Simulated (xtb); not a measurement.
Here is a job for xtb: phosphine relaxed in its triplet state, an excited state (the ground state is a singlet).
```
$ xtb mol.xyz --gfn 2 --uhf 2 --opt vtight --json

# file mol.xyz
4

P      0.00364851     0.05035092     0.52264173
H     -0.44801244     1.05975342    -0.15342645
H      1.18267279    -0.11979695    -0.26559860
H     -0.67380576    -0.95182595    -0.14984622
```

Task: What is the computed dipole moment of the triplet at its optimised geometry (GFN2-xTB (xtb))?

Result: 0.75 D

Task: Predict the total energy at the end of the optimisation from GFN2-xTB.

Result: -3.9020 Eh
